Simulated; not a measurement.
Species: the rhodium ion Rh4+. Configuration: [Kr] 4d(3/2: 3, 5/2: 2).

Calculated with a radial shooting solver on a logarithmic mesh with Libxc functionals: Dirac Kohn-Sham, PBE, spin-unpolarised, spherical densities, finite nucleus; Fermi nuclear charge, rms radius 4.4945 fm.

Energy parts (hartree):
total: -4781.05015
kinetic: 4984.61305
electron-nucleus: -11494.34222
Hartree: 1865.75629
exchange-correlation: -137.07727

Orbitals (lengths in bohr, moments of r in powers of bohr; r(90%) holds 90 % of the orbital's charge):
1s1/2: occ. 2; eigenvalue (hartree) -848.1660; <1/r> 47.05; <r^4> 5.367e-06; <r^2> 0.001438; r(90%) 0.0585
2s1/2: occ. 2; eigenvalue (hartree) -124.6581; <1/r> 10.79; <r^4> 0.0009677; <r^2> 0.02368; r(90%) 0.219
2p1/2: occ. 2; eigenvalue (hartree) -115.5662; <1/r> 10.77; <r^4> 0.0006351; <r^2> 0.01777; r(90%) 0.197
2p3/2: occ. 4; eigenvalue (hartree) -110.2519; <1/r> 10.17; <r^4> 0.0007233; <r^2> 0.01911; r(90%) 0.204
3s1/2: occ. 2; eigenvalue (hartree) -23.91328; <1/r> 3.744; <r^4> 0.04688; <r^2> 0.1745; r(90%) 0.576
3p1/2: occ. 2; eigenvalue (hartree) -20.35540; <1/r> 3.648; <r^4> 0.04718; <r^2> 0.1706; r(90%) 0.578
3p3/2: occ. 4; eigenvalue (hartree) -19.44045; <1/r> 3.504; <r^4> 0.05241; <r^2> 0.1801; r(90%) 0.593
3d3/2: occ. 4; eigenvalue (hartree) -13.14427; <1/r> 3.332; <r^4> 0.04979; <r^2> 0.1620; r(90%) 0.585
3d5/2: occ. 6; eigenvalue (hartree) -12.96372; <1/r> 3.294; <r^4> 0.05149; <r^2> 0.1650; r(90%) 0.590
4s1/2: occ. 2; eigenvalue (hartree) -4.95846; <1/r> 1.427; <r^4> 1.655; <r^2> 1.056; r(90%) 1.40
4p1/2: occ. 2; eigenvalue (hartree) -3.85850; <1/r> 1.315; <r^4> 2.279; <r^2> 1.218; r(90%) 1.52
4p3/2: occ. 4; eigenvalue (hartree) -3.70742; <1/r> 1.273; <r^4> 2.524; <r^2> 1.282; r(90%) 1.56
4d3/2: occ. 3; eigenvalue (hartree) -2.01585; <1/r> 1.013; <r^4> 6.643; <r^2> 1.977; r(90%) 1.99
4d5/2: occ. 2; eigenvalue (hartree) -1.99610; <1/r> 1.004; <r^4> 6.858; <r^2> 2.010; r(90%) 2.01

The highest occupied level is 4d5/2 at -54.317 eV. The electron density at the nucleus is 1.21e+05 e/bohr^3. The density falls to 0.001 e/bohr^3 at r = 2.98 bohr.

Cost: the calculation behind this needed 0.1 s on one thread (processor not recorded).
